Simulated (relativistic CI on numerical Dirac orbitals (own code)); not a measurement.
# Slater and spin-orbit integrals, Ra

Method of calculation: Dirac-Coulomb-Breit CI, separate exchange-only KLI orbitals for each configuration, model QED (radiative potential, 1s self-energy scaled to tabulated hydrogen-like ionisation energies), valence Slater integrals scaled by 0.85, P86 correlation energy added to each configuration (own radial code, finite nucleus).

Slater integrals F^k, G^k are unscaled and averaged over j, outside the closed core [Rn]; ζ comes from projecting the Hamiltonian with its Breit term on Σ l·s of the shell.

- 7s 7p: G^1(7s,7p) = 17552, ζ(7p) = 1712.2 cm⁻¹; <r>(7s) = 4.8, <r^2>(7s) = 26.1, <r>(7p) = 6.942, <r^2>(7p) = 54.75 (bohr units).
- 7s 6d: G^2(7s,6d) = 18164, ζ(6d) = 124.92 cm⁻¹; <r>(7s) = 4.956, <r^2>(7s) = 27.83, <r>(6d) = 4.816, <r^2>(6d) = 28.55 (bohr units).
- 7s 8s: G^0(7s,8s) = 967.53 cm⁻¹; <r>(7s) = 4.572, <r^2>(7s) = 23.61, <r>(8s) = 12.11, <r^2>(8s) = 162.4 (bohr units).

In this model ζ of a weakly bound d, f or g electron outside closed shells comes out too small, for d by up to a factor of two or three and at times with the wrong sign; that of an outer p electron is too small as well.

For a near-neutral ion this model can misplace configurations by up to about 10,000 cm⁻¹ (more where the count of f electrons changes) and terms by 10 to 25 % of their spread. Rates follow the energies as ν³ (E1, M1) or ν⁵ (E2), so they and the lifetimes can be off by large factors. The fine structure of a lone outer electron comes out too small, for d and f at times inverted, and misplaced configurations move strength between like terms. 16 of the 16 excited levels that our extract of the measured tables holds in this range could be paired (the sources list more); they are missed by 792 cm⁻¹ on average and 1875 at most, and levels without a partner can miss by more.

Averages of the first 10 configurations, taken without configuration mixing, which lowers the lowest level and can move excited configurations by several eV; other configurations of the list can lie among them:

```json
{"Configuration": "7s2", "Parity": "even", "States": "1", "Average energy above the lowest level (eV)": "0.3"}
{"Configuration": "7s 7p", "Parity": "odd", "States": "12", "Average energy above the lowest level (eV)": "2.1"}
{"Configuration": "7s 6d", "Parity": "even", "States": "20", "Average energy above the lowest level (eV)": "2.0"}
{"Configuration": "7s 8s", "Parity": "even", "States": "4", "Average energy above the lowest level (eV)": "3.3"}
{"Configuration": "6d 7p", "Parity": "odd", "States": "60", "Average energy above the lowest level (eV)": "4.0"}
{"Configuration": "7s 8p", "Parity": "odd", "States": "12", "Average energy above the lowest level (eV)": "3.9"}
{"Configuration": "6d2", "Parity": "even", "States": "45", "Average energy above the lowest level (eV)": "4.0"}
{"Configuration": "7p2", "Parity": "even", "States": "15", "Average energy above the lowest level (eV)": "4.7"}
{"Configuration": "7s 7d", "Parity": "even", "States": "20", "Average energy above the lowest level (eV)": "4.0"}
{"Configuration": "7s 9s", "Parity": "even", "States": "4", "Average energy above the lowest level (eV)": "4.3"}
```

The run behind this took 4 s of wall time on one thread (processor not recorded).
